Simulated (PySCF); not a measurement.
One of the candidates below gave these computed data.

All candidates are C10H18.

| technique | computed result |
| --- | --- |
| Dipole | 0.13 D [PBE0/pcSseg-1] |
| 13C NMR | chemical shifts (computed TMS as zero) by class: 43.7 (1 C), 40.4 (1 C), 30.5 (1 C), 30.4 (1 C), 26.1 (1 C), 26.0 (1 C), 19.9 (1 C), 19.9 (1 C), 16.6 (1 C), 12.9 (1 C) ppm [GIAO PBE0/pcSseg-1] |
| 1H NMR | chemical shifts (computed TMS as zero) by class: 1.96 (1 H), 1.93 (1 H), 1.82 (1 H), 1.69 (1 H), 1.69 (1 H), 1.68 (1 H), 1.61 (1 H), 1.31 (1 H), 1.24 (1 H), 1.15 (1 H), 0.94 (3 H), 0.15 (1 H), 0.13 (1 H), 0.12 (1 H), 0.11 (1 H), 0.07 (1 H) ppm [GIAO PBE0/pcSseg-1] |
| Rotational structure | rotational constants A, B, C: 4.015, 0.483, 0.453 GHz [PBE0-D3(BJ)/def2-SVP] |

Electronic properties: PySCF, gas phase, density fitting. Levels stand in brackets. One conformer (not necessarily the lowest) at the PBE0-D3(BJ)/def2-SVP geometry, without solvent, vibrations or thermal averaging. NMR values are class means; diastereotopic atoms form classes of their own.

Question: Which candidate is it?
A. `C[C@@H]1CC[C@H](C2CCC2)C1`
B. `C1CC[C@H]2CCCC[C@@H]2C1`
C. `CCC[C@@H]1C[C@H]1C1CCC1`

Answer: C. It is `CCC[C@@H]1C[C@H]1C1CCC1`. Numbering: `[CH3:1][CH2:2][CH2:3][C@@H:4]1[CH2:5][C@H:6]1[CH:7]1[CH2:8][CH2:9][CH2:10]1`. Its formula, C10H18, gives 2 degrees of unsaturation: 2 rings and 0 π bonds in the structure found. 10 carbons fall into 10 classes; from least to most shielded: four-membered-ring carbon [C7] (43.7 ppm), chain CH2 carbon [C3] (40.4 ppm), four-membered-ring carbon [C10] (30.5 ppm), four-membered-ring carbon [C8] (30.4 ppm), three-membered-ring carbon [C6] (26.1 ppm), chain CH2 carbon [C2] (26.0 ppm), three-membered-ring carbon [C4] (19.9 ppm), four-membered-ring carbon [C9] (19.9 ppm), methyl carbon [C1] (16.6 ppm), three-membered-ring carbon [C5] (12.9 ppm). Hydrogen classes from least to most shielded: 1 H on a four-membered-ring carbon, C10 (1.96 ppm), 1 H on a four-membered-ring carbon, C8 (1.93 ppm), 1 H on a chain CH2 carbon, C3 (1.82 ppm), 1 H on a four-membered-ring carbon, C10 (1.69 ppm), 1 H on a four-membered-ring carbon, C9 (1.69 ppm), 1 H on a four-membered-ring carbon, C8 (1.68 ppm), 1 H on a four-membered-ring carbon, C9 (1.61 ppm), 1 H on a chain CH2 carbon, C2 (1.31 ppm), 1 H on a chain CH2 carbon, C2 (1.24 ppm), 1 H on a four-membered-ring carbon, C7 (1.15 ppm), 3 H on a methyl carbon, C1 (0.94 ppm), 1 H on a three-membered-ring carbon, C4 (0.15 ppm); 4 more classes are left out. The optimised geometry has point group C1 and is an asymmetric top.

The others, at the same levels:
- `C[C@@H]1CC[C@H](C2CCC2)C1` fails: its computed 13C shifts are 47.3 (1 C), 44.6 (1 C), 41.4 (1 C), 39.1 (1 C), 37.0 (1 C), 31.9 (1 C), 30.4 (1 C), 29.4 (1 C), 20.9 (1 C), 19.5 (1 C) ppm, 1H shifts are 1.91 (1 H), 1.87 (1 H), 1.82 (1 H), 1.72 (1 H), 1.69 (1 H), 1.62 (1 H), 1.61 (1 H), 1.53 (1 H), 1.50 (1 H), 1.43 (1 H), 1.43 (1 H), 1.39 (1 H), 1.26 (1 H), 1.00 (3 H), 0.87 (1 H), 0.40 (1 H) ppm and rotational constant A is 3.032 GHz (against 4.015 GHz).
- `C1CC[C@H]2CCCC[C@@H]2C1` fails: it has 3 carbon classes against 10; its computed 13C shifts are 44.0 (2 C), 36.2 (4 C), 29.0 (4 C) ppm, 1H shifts are 1.58 (4 H), 1.42 (4 H), 1.21 (4 H), 0.81 (4 H), 0.48 (2 H) ppm and rotational constant A is 2.438 GHz (against 4.015 GHz).

Each candidate is one conformer, not necessarily the lowest. Dipoles, sizes and rotational constants follow the conformer. The torsions of the flexible species, by atom-mapped SMILES:
- `[CH3:1][CH2:2][CH2:3][C@@H:4]1[CH2:5][C@H:6]1[CH:7]1[CH2:8][CH2:9][CH2:10]1`: C1–C2–C3–C4 179°, C2–C3–C4–C5 -85°, C5–C6–C7–C8 -92°

The conformers of `C[C@@H]1CC[C@H](C2CCC2)C1` and `C1CC[C@H]2CCCC[C@@H]2C1` aren't listed.

Wall time of the runs with 28 atoms in the input: PBE0/pcSseg-1 NMR shielding (3 runs), 44 to 77 s each; PBE0-D3(BJ)/def2-SVP geometry optimisation (3 runs), 2.4 to 6.1 min each. They ran on one thread of Intel Xeon 6975P-C (where recorded). Each time covers all that its run computed. Some hosts were shared, so the times are rough.
